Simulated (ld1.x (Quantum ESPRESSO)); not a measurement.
**PBEsol PAW dataset for Cs (Z = 55), scalar-relativistic all-electron reference.**

ld1.x (Quantum ESPRESSO) 7.5 was run on this input:

```
&input
   title='Cs', zed=55., rel=1, dft='PBESOL', iswitch=3,
   config='[Xe] 4f-2 5d0 6s1 6p0',
   nld=4, rlderiv=5.10, eminld=-4.0, emaxld=5.0, deld=0.02
 /
 &inputp
   pseudotype=3, lpaw=.true., tm=.true., lloc=-2, rcloc=3.30,
   nlcc=.true., new_core_ps=.true., rcore=1.25,
   which_augfun='BESSEL', rmatch_augfun=2.50,
   file_pseudopw='Cs.UPF', file_wfcaegen='ae.wfc', file_wfcncgen='nc.wfc', file_beta='beta', file_chi='chi', file_wfcusgen='us.wfc'
 /
7
5S  1  0   2.00   0.00  2.25  2.65  0.0
6S  2  0   1.00   0.00  2.25  2.65  0.0
5P  2  1   6.00   0.00  3.60  3.80  0.0
6P  3  1   0.00   0.00  3.60  3.80  0.0
5D  3  2   0.00   0.00  3.90  4.70  0.0
5D  3  2   0.00   0.80  3.90  4.70  0.0
4F  4  3  -2.00   0.35  2.50  3.25  0.0
 &test
   configts(1)='5s2 5p6 5d0 6s1 6p0'
 /
```

Command:

```bash
ld1.x < Cs.in > Cs.out
```

Output (shortened: banner, matrices, multipoles, cross overlaps and the repeated all-electron block are left out):

```
Program LD1 v.7.5

     !!!!!!!!!!!!!!!!!!! WARNING !!!!!!!!!!!!!!!!!!!!!!!
     Message from routine ld1_readin:
     US requires at least two energies per channel 4F
     !!!!!!!!!!!!!!!!!!!!!!!!!!!!!!!!!!!!!!!!!!!!!!!!!!!
     --------------------------- All-electron run ----------------------------

     Cs
     scalar relativistic calculation

     atomic number is 55.00
     dft =PBESOL   lsd =0 sic =0 latt =0  beta=0.20 tr2=1.0E-14
     Exchange-correlation= PBESOL
                           (   1   4  10   8   0   0   0)
     mesh =1251 r(mesh) = 101.25750 a.u. xmin = -7.00 dx = 0.01250
     1 Ry =  13.60569312 eV, c = 137.03599908

     n l     nl                  e(Ry)          e(Ha)          e(eV)
     1 0     1S 1( 2.00)     -2630.0025     -1315.0013    -35783.0072
     2 0     2S 1( 2.00)      -412.5654      -206.2827     -5613.2377
     2 1     2P 1( 6.00)      -370.1423      -185.0711     -5036.0419
     3 0     3S 1( 2.00)       -85.7545       -42.8773     -1166.7495
     3 1     3P 1( 6.00)       -72.1047       -36.0523      -981.0342
     4 0     4S 1( 2.00)       -16.1708        -8.0854      -220.0153
     4 1     4P 1( 6.00)       -11.8056        -5.9028      -160.6236
     3 2     3D 1(10.00)       -52.0581       -26.0291      -708.2868
     5 0     5S 1( 2.00)        -1.9689        -0.9844       -26.7881
     5 1     5P 1( 6.00)        -0.9956        -0.4978       -13.5452
     4 2     4D 1(10.00)        -5.4537        -2.7268       -74.2012
     5 2     5D 1( 0.00)        -0.0276        -0.0138        -0.3756
     6 0     6S 1( 1.00)        -0.1531        -0.0766        -2.0834
     6 1     6P 1( 0.00)        -0.0534        -0.0267        -0.7267

     final scf error:  6.1E-15 reached in  28 iterations

     Etot =  -15567.613527 Ry,   -7783.806764 Ha, -211808.172310 eV

     Ekin =   16401.525549 Ry,    8200.762775 Ha,  223154.123370 eV
     Encl =  -37679.645765 Ry,  -18839.822882 Ha, -512657.697259 eV
     Eh   =    6088.192687 Ry,    3044.096343 Ha,   82834.081369 eV
     Exc  =    -377.685998 Ry,    -188.842999 Ha,   -5138.679789 eV

     normalization and overlap integrals

     s(1S/1S) =  1.000000  <r> =   0.0261  <r2> =    0.0009  r(max) =   0.0169
     s(2S/2S) =  1.000000  <r> =   0.1122  <r2> =    0.0148  r(max) =   0.0947
     s(2P/2P) =  1.000000  <r> =   0.0982  <r2> =    0.0118  r(max) =   0.0765
     s(3S/3S) =  1.000000  <r> =   0.2992  <r2> =    0.1023  r(max) =   0.2739
     s(3P/3P) =  1.000000  <r> =   0.2971  <r2> =    0.1024  r(max) =   0.2672
     s(4S/4S) =  1.000000  <r> =   0.6949  <r2> =    0.5451  r(max) =   0.6409
     s(4P/4P) =  1.000000  <r> =   0.7397  <r2> =    0.6227  r(max) =   0.6738
     s(3D/3D) =  1.000000  <r> =   0.2736  <r2> =    0.0885  r(max) =   0.2215
     s(5S/5S) =  1.000000  <r> =   1.7396  <r2> =    3.4132  r(max) =   1.5375
     s(5P/5P) =  1.000000  <r> =   2.0855  <r2> =    4.9694  r(max) =   1.7863
     s(4D/4D) =  1.000000  <r> =   0.8370  <r2> =    0.8161  r(max) =   0.7172
     s(5D/5D) =  1.000000  <r> =   6.1365  <r2> =   49.0431  r(max) =   3.4218
     s(6S/6S) =  1.000000  <r> =   5.6799  <r2> =   36.7737  r(max) =   4.7954
     s(6P/6P) =  1.000000  <r> =   8.0148  <r2> =   73.6561  r(max) =   6.6370

     ------------------------ End of All-electron run ------------------------

     --------------------- Generating PAW atomic setup --------------------

      Generating local potential from pseudized AE potential:
      Matching radius rcloc =   3.3000
      Enforcing V''(0)=0 (lloc=-2)

      Local pseudo, rcloc= 3.296 Estimated cut-off energy=     3.01 Ry

      Computing core charge for nlcc:

       r > 1.26 : true rho core
      Core charge pseudized with two Bessel functions
      Integrated core pseudo-charge :  19.22
      Wfc-us  5S rcutus= 2.632  Estimated cut-off energy=     7.81 Ry
      Wfc-us  6S rcutus= 2.632  Estimated cut-off energy=    15.43 Ry
      Wfc-us  5P rcutus= 3.829  Estimated cut-off energy=     5.94 Ry
      Wfc-us  6P rcutus= 3.829  Estimated cut-off energy=    11.14 Ry
      Wfc-us  5D rcutus= 4.677  Estimated cut-off energy=     5.10 Ry
      Wfc-us  5D rcutus= 4.677  Estimated cut-off energy=     4.63 Ry
      Wfc-us  4F rcutus= 3.214  Estimated cut-off energy=    14.23 Ry

     Required augmentation: BESSEL   radius:    2.500000
     Suggested rho cutoff for augmentation:  24.67 Ry

     Estimated PAW energy = -409.386063 Ryd

     ------------------- End of pseudopotential generation -------------------

     Computing logarithmic derivative in   5.07302
     Computing logarithmic derivative in   5.07302
     Computing the partial wave expansion
     R is outside the sphere for l=    0 j= 0.00
     R is outside the sphere for l=    0 j= 0.00
     R is outside the sphere for l=    1 j= 0.00
     R is outside the sphere for l=    1 j= 0.00
     R is outside the sphere for l=    2 j= 0.00
     R is outside the sphere for l=    2 j= 0.00
     R is outside the sphere for l=    3 j= 0.00

     ---------------------- Testing the pseudopotential ----------------------

     Cs
     scalar relativistic calculation

     atomic number is 55.00   valence charge is  9.00
     dft = SLA  PW   PSX  PSC   lsd =0 sic =0 latt =0  beta=0.20 tr2=1.0E-14
     mesh =1251 r(mesh) = 101.25750 xmin = -7.00 dx = 0.01250

     n l     nl             e AE (Ry)        e PS (Ry)    De AE-PS (Ry)
     1 0     5S   1( 2.00)       -1.96889       -1.96888       -0.00001
     2 1     5P   1( 6.00)       -0.99555       -0.99554       -0.00001
     3 2     5D   1( 0.00)       -0.02761       -0.02761       -0.00000
     2 0     6S   1( 1.00)       -0.15313       -0.15313       -0.00000
     3 1     6P   1( 0.00)       -0.05341       -0.05341       -0.00000

     eps = 7.4E-15  iter =  6

     Etot =  -15567.613527 Ry,   -7783.806764 Ha, -211808.172310 eV
     Etotps =  -409.386062 Ry,    -204.693031 Ha,   -5569.981124 eV

     Ekin =      73.741405 Ry,      36.870702 Ha,    1003.302924 eV
     Encl =    -137.722237 Ry,     -68.861118 Ha,   -1873.806490 eV
     Ehrt =      32.280806 Ry,      16.140403 Ha,     439.202735 eV
     Ecxc =    -377.686035 Ry,    -188.843018 Ha,   -5138.680293 eV
     (Ecc =     -45.699263 Ry,     -22.849632 Ha,    -621.770154 eV)

     ---------------------- End of pseudopotential test ----------------------
```

Generation and configuration tests took about 3 s on one core of a shared server CPU.

Transferability test of the new file with ld1.x, input:

```
&input
   title='Cs', zed=55., rel=1, dft='PBESOL', iswitch=2,
   config='[Xe] 4f-2 5d0 6s1 6p0'
 /
 &test
   file_pseudo='Cs.UPF', nconf=8,
   configts(1)='5s2 5p6 5d0 6s1 6p0',
   configts(2)='5s2 5p6 5d0 6s0 6p0',
   configts(3)='5s2 5p6 5d0 6s0.5 6p0',
   configts(4)='5s2 5p6 5d0 6s0 6p1',
   configts(5)='5s2 5p6 5d0.5 6s0.5 6p0',
   configts(6)='5s2 5p5 5d0 6s1 6p0',
   configts(7)='5s1 5p6 5d0 6s1 6p0',
   configts(8)='5s2 5p6 5d1 6s0 6p0'
 /
```

```bash
ld1.x < Cs.test.in > Cs.test.out
```

Pseudopotential blocks of its output, shortened (energy terms left out):

```
     ---------------------- Testing the pseudopotential ----------------------

     n l     nl             e AE (Ry)        e PS (Ry)    De AE-PS (Ry)
     1 0     5S   1( 2.00)       -1.96889       -1.96888       -0.00001
     2 1     5P   1( 6.00)       -0.99555       -0.99554       -0.00001
     3 2     5D   1( 0.00)       -0.02761       -0.02761       -0.00000
     2 0     6S   1( 1.00)       -0.15313       -0.15313       -0.00000
     3 1     6P   1( 0.00)       -0.05341       -0.05341       -0.00000

     eps = 6.6E-15  iter =  6

     Etot =  -15567.613527 Ry,   -7783.806764 Ha, -211808.172310 eV
     Etotps =  -409.386061 Ry,    -204.693030 Ha,   -5569.981112 eV

     ---------------------- End of pseudopotential test ----------------------

          ---------------------- Testing the pseudopotential ----------------------

     n l     nl             e AE (Ry)        e PS (Ry)    De AE-PS (Ry)
     1 0     5S   1( 2.00)       -2.35063       -2.34979       -0.00084
     2 1     5P   1( 6.00)       -1.37329       -1.37273       -0.00056
     3 2     5D   1( 0.00)       -0.31799       -0.31791       -0.00009
     2 0     6S   1( 0.00)       -0.40595       -0.40588       -0.00007
     3 1     6P   1( 0.00)       -0.24541       -0.24571        0.00030

     eps = 7.0E-15  iter = 10

     Etot =  -15567.334831 Ry,   -7783.667416 Ha, -211804.380460 eV
     Etotps =  -409.107391 Ry,    -204.553696 Ha,   -5566.189622 eV
     dEtot_ae =       0.278696 Ry
     dEtot_ps =       0.278669 Ry,   Delta E=       0.000026 Ry

     ---------------------- End of pseudopotential test ----------------------

          ---------------------- Testing the pseudopotential ----------------------

     n l     nl             e AE (Ry)        e PS (Ry)    De AE-PS (Ry)
     1 0     5S   1( 2.00)       -2.14712       -2.14682       -0.00030
     2 1     5P   1( 6.00)       -1.17247       -1.17227       -0.00020
     3 2     5D   1( 0.00)       -0.16106       -0.16105       -0.00001
     2 0     6S   1( 0.50)       -0.27669       -0.27664       -0.00004
     3 1     6P   1( 0.00)       -0.15218       -0.15222        0.00004

     eps = 5.3E-15  iter =  9

     Etot =  -15567.506433 Ry,   -7783.753216 Ha, -211806.715214 eV
     Etotps =  -409.278971 Ry,    -204.639485 Ha,   -5568.524078 eV
     dEtot_ae =       0.107095 Ry
     dEtot_ps =       0.107090 Ry,   Delta E=       0.000005 Ry

     ---------------------- End of pseudopotential test ----------------------

          ---------------------- Testing the pseudopotential ----------------------

     n l     nl             e AE (Ry)        e PS (Ry)    De AE-PS (Ry)
     1 0     5S   1( 2.00)       -2.06360       -2.06121       -0.00239
     2 1     5P   1( 6.00)       -1.08776       -1.08605       -0.00170
     3 2     5D   1( 0.00)       -0.07929       -0.07881       -0.00048
     2 0     6S   1( 0.00)       -0.19454       -0.19422       -0.00032
     3 1     6P   1( 1.00)       -0.09398       -0.09399        0.00001

     eps = 2.7E-15  iter = 15

     Etot =  -15567.514152 Ry,   -7783.757076 Ha, -211806.820239 eV
     Etotps =  -409.286830 Ry,    -204.643415 Ha,   -5568.631003 eV
     dEtot_ae =       0.099375 Ry
     dEtot_ps =       0.099231 Ry,   Delta E=       0.000144 Ry

     ---------------------- End of pseudopotential test ----------------------

          ---------------------- Testing the pseudopotential ----------------------

     n l     nl             e AE (Ry)        e PS (Ry)    De AE-PS (Ry)
     1 0     5S   1( 2.00)       -1.97226       -1.97239        0.00013
     2 1     5P   1( 6.00)       -0.99995       -1.00001        0.00006
     3 2     5D   1( 0.50)       -0.03331       -0.03332        0.00000
     2 0     6S   1( 0.50)       -0.15583       -0.15583       -0.00000
     3 1     6P   1( 0.00)       -0.06038       -0.06038        0.00000

     eps = 2.9E-15  iter = 11

     Etot =  -15567.551536 Ry,   -7783.775768 Ha, -211807.328876 eV
     Etotps =  -409.324033 Ry,    -204.662017 Ha,   -5569.137183 eV
     dEtot_ae =       0.061991 Ry
     dEtot_ps =       0.062028 Ry,   Delta E=      -0.000036 Ry

     ---------------------- End of pseudopotential test ----------------------
```

The test run then stopped with an error in new_paw_hamiltonian: “negative rho”.
